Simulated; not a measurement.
Reaction (silylene formation by 1,1-elimination): `C[SiH2]C(F)S` → `FCS` + `C[SiH]`

Isolated molecules relaxed with PBE0-D4/def2-TZVP; ΔE leaves out vibrations. CBS: MP2 limit from def2 TZ/QZ plus the TZ coupled-cluster correction, frozen cores. This one scheme is used for every species. Functionals use def2-TZVPP. B3LYP here is the variant with VWN-RPA as its local correlation; programs differ in this. One conformer a species, not always the lowest.

CCSD(T)/CBS gives +53.4 kcal/mol.

Another level gave +51.0 kcal/mol. Which?
A. CAM-B3LYP-D4/def2-TZVPP
B. PBE/def2-TZVPP
C. r2SCAN-D4/def2-TZVPP
D. B3LYP-D4/def2-TZVPP

B. PBE 51.0, B3LYP-D4 52.1, CAM-B3LYP-D4 53.8, r2SCAN-D4 57.6 kcal/mol.

Largest T1 diagnostic among the species: 0.012.

The D4 term adds +4.4 kcal/mol with B3LYP and +2.5 kcal/mol with PBE0; it sums over pairs of atoms, weighted by their polarisabilities, and B3LYP, whose exchange is more repulsive, gets the larger term. In def2-TZVPP, CCSD(T) changes the Hartree–Fock value by +5.3 kcal/mol (the triples alone add +1.3 kcal/mol) and MP2 changes it by +9.7 kcal/mol. From PBE to PBE0 (25 % exact exchange), in def2-TZVPP and without D4, ΔE moves by +2.0 kcal/mol.

CCSD(T)/CBS has its own doubt, a few kJ/mol and more with outer-core shells, so smaller differences from it don't rank the levels.

Wall times of runs on species here (6 to 12 atoms): PBE0-D4/def2-TZVPP single point (3 runs), 0.9 to 2.1 s each; PBE0-D4/def2-TZVP vibrational analysis (3 runs), 24 s to 3.7 min each. They ran on 2 to 4 threads of Arm Neoverse V1 or Intel Xeon Platinum 8559C (where recorded). Some hosts were shared with other jobs. The program was a development build.
